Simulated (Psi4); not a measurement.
C5H9O2, doublet, at a GFN2-xTB geometry.

The Psi4 input:
```
memory 2 GB

molecule {
0 2
C    -0.14725074   -1.57424884   -0.32227522
C    -0.49562174   -0.14581015   -0.38308174
C    -0.27526025    0.49487532   -1.74875836
C    -1.87333563    0.17270945    0.18811463
C     0.59990041    0.23113269    0.62417421
O     0.44461259    0.28549234    1.81990874
O     1.79485270    0.43797681    0.04123160
H    -0.56203303   -2.19821055    0.44562544
H     0.64155450   -1.96383193   -0.93702758
H    -0.35837082    1.57649780   -1.67579369
H    -1.03114639    0.13148862   -2.44101372
H     0.70753597    0.24738937   -2.13854323
H    -2.03841566    1.24727434    0.19469124
H    -2.64144344   -0.29952853   -0.41905745
H    -1.94900348   -0.19261650    1.20844066
H     2.46500752    0.59183325    0.72451441
}

set {
  basis pcseg-1
  reference uks
}

energy('blyp')
print_variables()
```

Estimate the nuclear repulsion energy that BLYP/pcseg-1 (Psi4) returns for this input.

321.3075 Eh

What total energy does BLYP/pcseg-1 give?

-346.1575 Eh

Estimate the dipole moment that BLYP/pcseg-1 returns for this input.

1.56 D

Give the <S^2> at the level BLYP/pcseg-1.

0.753

Estimate the number of basis functions that BLYP/pcseg-1 returns for this input.

143

These values belong to the state on which the SCF converged, which isn't shown to be the lowest.
